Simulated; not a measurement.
Results of a calculation; reference values are marked as such.
The cerium ion Ce39+, configuration [Ar] 3d1.

Code: a radial shooting solver on a logarithmic mesh with Libxc functionals. Model: non-relativistic Kohn-Sham, PBE, spin-polarised, spherical densities, point nucleus; open shells are filled with parallel spins first (spin-orbit coupling, left out, can overturn this in heavy ions); relativity is left out, which matters for an element this heavy.

Energy parts (eV):
part                      energy
total                 -199715.64
kinetic                199690.89
electron-nucleus      -426722.79
Hartree                 30812.92
exchange-correlation    -3496.66

Orbitals (lengths in bohr, moments of r in powers of bohr; <r^-3> diverges for s and p1/2):
| orbital | occ. | eigenvalue (eV) | <r^-3> |
|---|---|---|---|
| 1s up | 1 | -40461.98 | - |
| 1s down | 1 | -40461.93 | - |
| 2s up | 1 | -8056.320 | - |
| 2s down | 1 | -8051.338 | - |
| 2p up | 3 | -7754.687 | 6634 |
| 2p down | 3 | -7751.137 | 6640 |
| 3s up | 1 | -3047.150 | - |
| 3s down | 1 | -3042.690 | - |
| 3p up | 3 | -2930.463 | 1588 |
| 3p down | 3 | -2925.502 | 1583 |
| 3d up | 1 | -2741.852 | 275.5 |
| 3d down | 0 | -2735.234 | 275.0 |
| 4s up | 0 | -1578.963 | - |
| 4s down | 0 | -1577.390 | - |
| 4p up | 0 | -1528.498 | 583.6 |
| 4p down | 0 | -1526.805 | 582.2 |

The highest occupied level is 3d up at -2741.9 eV. The spin density at the nucleus is -1.877 e/bohr^3 (1s -0.310, 2s -6.554, 3s 4.988). Summed over all electrons, <r^2> = 0.7783 bohr^2, which gives a Langevin (diamagnetic) susceptibility term of -0.616 x 10^-6 cm^3/mol. The density falls to 0.001 e/bohr^3 at r = 0.78 bohr. Virial ratio -V/T = 2.00012. For comparison, the ionisation energy in NIST's Atomic Spectra Database is 2806 eV (theoretical). In exact Kohn-Sham theory the highest level is minus the ionisation energy, but local and semilocal functionals leave it too shallow, through self-interaction and a potential that decays too fast; potentials with the right tail come closer. Spin moment in Bohr magnetons: 1.

The calculation behind this needed 0.13 s on one thread (processor not recorded).
